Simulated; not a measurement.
A set of 12 reactions (ligand exchange), with CCSD(T)/CBS values in kJ/mol:

```json
{"reaction": "`CC[SiH2][SnH3]` + PH₃ → `CC[SiH2]P` + `[SnH4]`", "ΔE": "10.8"}
{"reaction": "`O=C=NB(F)F` + HCl → `O=C=NB(F)Cl` + H–F", "ΔE": "57.3"}
{"reaction": "`C[SiH2]N[SiH2]F` + `N=CF` → `F/C=N/[SiH2]F` + `C[SiH2]N`", "ΔE": "19.5"}
{"reaction": "`[OH][GaH][Br]` + NH₃ → `[NH2][GaH][Br]` + H₂O", "ΔE": "13.2"}
{"reaction": "`CO[SiH](N)Cl` + CH₃SH → `CS[SiH](N)Cl` + CH₃OH", "ΔE": "45.8"}
{"reaction": "`C#[C][GeH2][Cl]` + `N=CS` → `S/C=[N]/[GeH2][Cl]` + `C#C`", "ΔE": "2.7"}
{"reaction": "`N[CH2][GeH]([OH])[F]` + H–F → `[OH][GeH]([F])[F]` + CH₃NH₂", "ΔE": "-81.6"}
{"reaction": "`C[SiH](S)S` + HCl → `S[SiH](S)Cl` + CH₄", "ΔE": "-93.6"}
{"reaction": "`CC(F)[BH][AlH2]` + `NCF` → `FC[NH][AlH2]` + `BC(C)F`", "ΔE": "-94.1"}
{"reaction": "`[OH][SnH]([Cl])[Br]` + HCl → `[OH][SnH]([Cl])[Cl]` + HBr", "ΔE": "15.6"}
{"reaction": "`P[SiH2]Cl` + H₂Te → `P[TeH]` + `[SiH3]Cl`", "ΔE": "-11.9"}
{"reaction": "`[NH2][Al]([SH])[Cl]` + HCl → `[SH][Al]([Cl])[Cl]` + NH₃", "ΔE": "-68.6"}
```

Gas-phase electronic energies from the program, PBE0-D4/def2-TZVP geometries. CCSD(T)/CBS is the MP2 limit (def2-TZVPP, def2-QZVPP) plus CCSD(T) − MP2 in def2-TZVPP, frozen cores. This one scheme is used for every species. Double bonds are as drawn, so ΔE can hold a change between cis and trans. DFT in def2-TZVPP. B3LYP here is the variant with VWN-RPA as its local correlation; programs differ in this. Elements past krypton have def2 core potentials. For Br, Ga, Ge, Sn, Te outer-core shells are correlated without core-valence functions, which leaves a few kJ/mol of doubt a bond. Scalar relativity is left out up to krypton. Each species was taken in one conformer, which may not be the lowest. Close contacts that the SMILES don't draw, and that count in the energies: Al···F 2.07 Å in `CC(F)[BH][AlH2]`.

Task: Give the mean, mean absolute and largest difference (level minus CCSD(T)/CBS, kJ/mol) for: r2SCAN-D4, B3LYP-D4, ωB97X-V, PBE, r2SCAN, B3LYP, HF/def2-TZVPP, MP2/def2-TZVPP, SCS-MP2/def2-TZVPP, CCSD/def2-TZVPP, CCSD(T)/def2-TZVPP, HF/def2-QZVPP, MP2/CBS(def2), CCSD/CBS(def2). (An estimate is asked.)

Result: the program gave:
```tsv
level	mean	mean absolute	largest
r2SCAN-D4	-0.9	5.1	-14.0
B3LYP-D4	-1.1	3.7	-9.6
ωB97X-V	-0.3	4.1	-12.5
PBE	-0.3	5.0	13.2
r2SCAN	-1.0	5.3	-15.5
B3LYP	-1.1	6.3	-17.9
HF/def2-TZVPP	-2.4	11.8	-34.5
MP2/def2-TZVPP	-1.8	2.7	-10.9
SCS-MP2/def2-TZVPP	-1.3	4.7	-12.9
CCSD/def2-TZVPP	1.5	5.0	-8.9
CCSD(T)/def2-TZVPP	1.3	3.8	-6.5
HF/def2-QZVPP	-2.6	12.2	-37.2
MP2/CBS(def2)	-3.1	3.7	-9.4
CCSD/CBS(def2)	0.2	1.4	3.8
```

The largest T1 diagnostic in the set is 0.016, for `O=C=NB(F)F` (customary mark 0.02).

CCSD(T)/CBS is a level of theory with its own doubt, and the functionals carry their triple-zeta basis error, so these figures describe this set and don't rank the functionals.

Wall times of runs on species here (2 to 14 atoms): PBE0-D4/def2-TZVPP single point (43 runs), 0.15 to 7 s each on 2 to 4 threads, plus one NVIDIA H100 GPU for one of the runs; B3LYP-D4/def2-TZVPP single point (43 runs), 0.25 to 10 s each on 2 to 4 threads, plus one NVIDIA H100 GPU for one of the runs; wB97X-V/def2-TZVPP single point (43 runs), 0.4 to 16 s each on 2 to 4 threads, plus one NVIDIA H100 GPU for one of the runs; MP2/def2-QZVPP single point (27 runs), 3.3 to 48 s each on 2 to 4 threads, plus one NVIDIA H100 GPU for one of the runs; PBE0-D4/def2-TZVP relaxation (43 runs), 0.65 to 94 s each on 2 to 4 threads, plus one NVIDIA H100 GPU for one of the runs; PBE0-D4/def2-TZVP vibrational analysis (38 runs), 0.8 s to 4 min each on 2 to 4 threads. They ran on various AMD EPYC, Arm Neoverse and Intel Xeon processors (where recorded). Some hosts and some GPUs were shared, so the times are rough. The program was a development build.
